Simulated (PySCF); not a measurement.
Species: C₅H₈GeOS.
Bonds: C1–S2, S2–Ge3, Ge3–C4, C4–C5 (aromatic), C5–C6 (aromatic), C6–C7 (aromatic), C7–O8 (aromatic), C4–O8 (aromatic). Hydrogens: H9, H10, H11 on C1; H12, H13 on Ge3; H14 on C5; H15 on C6; H16 on C7.

All values: PBE0/pcSseg-1 and B3LYP/def2-SVPD (PySCF, non-relativistic), on one gas-phase PBE0-D3(BJ)/def2-SVP geometry that isn't relaxed in the solvent. The solvent is an IEF-PCM continuum (Bondi radii, 1.10 Å for H, scaled by 1.2). Specific hydrogen bonds and non-electrostatic terms are outside this model. Spin–orbit coupling is left out although an atom past zinc is present.

Gas phase at PBE0/pcSseg-1: HOMO -6.81 eV, LUMO -0.33 eV, dipole 1.85 D.

Task: What does the continuum do to the energy, the frontier levels and the dipole at PBE0/pcSseg-1 in benzene and tetrahydrofuran?

Result: 
```json
{"solvent": "benzene", "ε": "2.271", "E(solvent) − E(gas) (kJ/mol)": "-7.89", "polarisation term (kJ/mol)": "-8.32", "distortion of the solute (kJ/mol)": "0.43", "HOMO (eV)": "-6.79", "LUMO (eV)": "-0.31", "dipole (D)": "2.10"}
{"solvent": "tetrahydrofuran", "ε": "7.426", "E(solvent) − E(gas) (kJ/mol)": "-14.49", "polarisation term (kJ/mol)": "-15.99", "distortion of the solute (kJ/mol)": "1.50", "HOMO (eV)": "-6.80", "LUMO (eV)": "-0.31", "dipole (D)": "2.33"}
```

Polarisation term: ½ Σ q·V over the induced surface charges. Distortion: the rise of the solute's own energy as its density leaves the gas-phase optimum. From benzene to tetrahydrofuran the lowering changes by a factor 1.84, Onsager's factor (ε − 1)/(2ε + 1) by 1.77 and ε itself by 3.3.

Task: Which radius a makes the point-dipole formula ΔE = −[(ε − 1)/(2ε + 1)]·μ²/a³ give the value in tetrahydrofuran, with the gas-phase dipole?

Result: μ = 0.730 au and |ΔE| = 0.00552 Eh give a = 1.80 Å; the farthest nucleus lies 3.82 Å from the centroid of the nuclei, so such a sphere wouldn't even hold the nuclei. The formula assumes a rigid point dipole at the centre of a sphere.

Task: Which Hirshfeld charges (PBE0/pcSseg-1) respond most in benzene (means over atoms taken as equivalent)?

Result: 
```
     atoms                  environment  gas (e)  solvent (e)  change
        S2    sulfur bonded to C and Ge   -0.098       -0.112  -0.014
       H16            aromatic hydrogen   +0.066       +0.070  +0.004
        O8            furan-type oxygen   -0.070       -0.074  -0.004
       H15            aromatic hydrogen   +0.059       +0.062  +0.003
H9/H10/H11              methyl hydrogen   +0.044       +0.047  +0.003
        C4  substituted aromatic carbon   -0.049       -0.051  -0.002
```

Task: Which Mayer bond orders change most in benzene?

Result: 
```tsv
bond	length (Å)	gas	solvent	change
S2–Ge3	2.218	1.031	1.020	-0.011
C1–S2	1.822	0.978	0.972	-0.006
C7–O8	1.346	1.095	1.092	-0.003
C5–C6	1.428	1.265	1.263	-0.002
O8–C4	1.360	1.004	1.002	-0.002
C1–H11	1.099	0.957	0.955	-0.002
C1–H10	1.099	0.950	0.949	-0.001
Ge3–H13	1.540	0.936	0.937	+0.001
```

Task: How do the nuclear quadrupole coupling constants eQVzz/h respond in benzene?

Result: 
```
    nucleus  Q (barn)  gas (MHz)  solvent (MHz)  η gas  η solvent
  33S at S2  -0.06781      39.80          39.11   0.69       0.69
73Ge at Ge3    -0.196     -47.59         -49.15   0.45       0.45
  17O at O8   -0.0256      -8.77          -8.74   0.03       0.02
```

Gas phase at B3LYP/def2-SVPD: HOMO -6.60 eV, LUMO -0.63 eV, dipole 1.78 D.

Task: What does the continuum do to the energy, the frontier levels and the dipole at B3LYP/def2-SVPD in benzene?

Result: 
```csv
solvent,ε,E(solvent) − E(gas) (kJ/mol),polarisation term (kJ/mol),distortion of the solute (kJ/mol),HOMO (eV),LUMO (eV),dipole (D)
benzene,2.271,-7.10,-7.55,0.45,-6.56,-0.59,2.06
```

The atom shares or the degeneracy of the HOMO differ from the gas phase in benzene, so that column needn't follow one orbital.

Task: How does the static polarisability (B3LYP/def2-SVPD, frozen core, with the continuum's full static response) change?

Result: 
| medium | isotropic (au) | principal values (au) | ⟨r²⟩ of the electrons (bohr²) |
| --- | --- | --- | --- |
| gas | 113.5 | 90.9, 111.4, 138.3 | 1744.6 |
| benzene | 131.4 | 105.3, 130.6, 158.2 | 1744.1 |

The isotropic value in benzene is 1.16 times the gas-phase one; no cavity-field correction is applied. ⟨r²⟩ is taken about the centre of nuclear charge.

The values belong to the conformer `[CH3:1][S:2][GeH2:3][c:4]1[cH:5][cH:6][cH:7][o:8]1`: C1–S2–Ge3–C4 65°, S2–Ge3–C4–C5 20°.

Wall times with 16 atoms in the input: PBE0/pcSseg-1 NMR shielding (3 runs), 65 to 72 s each; TDDFT B3LYP/def2-SVPD (2 runs), 1.7 to 5.3 min each. They ran on one thread of Arm Neoverse N1. This isn't a like-for-like benchmark. The hosts were shared with other jobs.
